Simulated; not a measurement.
The numbers below are computed, except where a source is named.
Problem. Species: the bohrium ion Bh+. Configuration: [Rn] 5f13 6d5 7s2 (not the ground configuration). Code: a radial shooting solver on a logarithmic mesh with Libxc functionals. Model: Dirac Kohn-Sham, PBE, spin-unpolarised, spherical densities, point nucleus; open shells fill j = l - 1/2 first. Some entries of the table are withheld. Estimate them.

orbital,occ.,eigenvalue (eV),<1/r> (bohr^-1),<r^2> (bohr^2)
1s1/2,2,(1),169.7,0.0001634
2s1/2,2,-33834.64,44.62,0.002346
2p1/2,2,-32733.21,44.30,0.001551
2p3/2,4,-24312.86,27.21,0.002705
3s1/2,2,-8948.554,15.74,0.01541
3p1/2,2,-8457.890,15.57,(2)
3p3/2,4,-6442.344,11.02,(3)
3d3/2,4,-5733.400,10.92,0.01444
3d5/2,6,-5371.292,10.19,0.01597
4s1/2,2,-2494.220,6.704,0.06965
4p1/2,2,-2265.862,6.564,0.06828
4p3/2,4,-1702.311,5.014,0.09295
4d3/2,4,-1362.506,4.845,0.08906
4d5/2,6,-1267.672,4.584,0.09624
4f5/2,6,(4),4.362,0.08406
4f7/2,8,(5),4.265,0.08727
5s1/2,2,(6),3.071,0.2751
5p1/2,2,-526.0360,2.948,(7)
5p3/2,4,-370.8604,2.349,(8)
5d3/2,4,(9),2.140,0.4542
5d5/2,6,(10),2.033,0.4927
6s1/2,2,-110.4810,1.328,1.213
6p1/2,2,-78.1518,1.206,1.437
5f5/2,6,-52.3950,1.616,0.7690
6p3/2,4,-49.2059,0.9472,2.130
5f7/2,7,-48.1888,1.573,0.8096
7s1/2,2,-15.2590,0.4808,7.884
6d3/2,4,-14.9655,0.6743,4.243
6d5/2,1,-12.9384,0.6256,4.902

Solution. 
(1) 1s1/2 eigenvalue (eV): -170182.0
(2) 3p1/2 <r^2> (bohr^2): 0.01362
(3) 3p3/2 <r^2> (bohr^2): 0.01962
(4) 4f5/2 eigenvalue (eV): -820.5790
(5) 4f7/2 eigenvalue (eV): -793.2393
(6) 5s1/2 eigenvalue (eV): -623.5227
(7) 5p1/2 <r^2> (bohr^2): 0.2895
(8) 5p3/2 <r^2> (bohr^2): 0.3924
(9) 5d3/2 eigenvalue (eV): -233.1753
(10) 5d5/2 eigenvalue (eV): -210.7099

The run behind this took 0.31 s of wall time on one thread (processor not recorded).
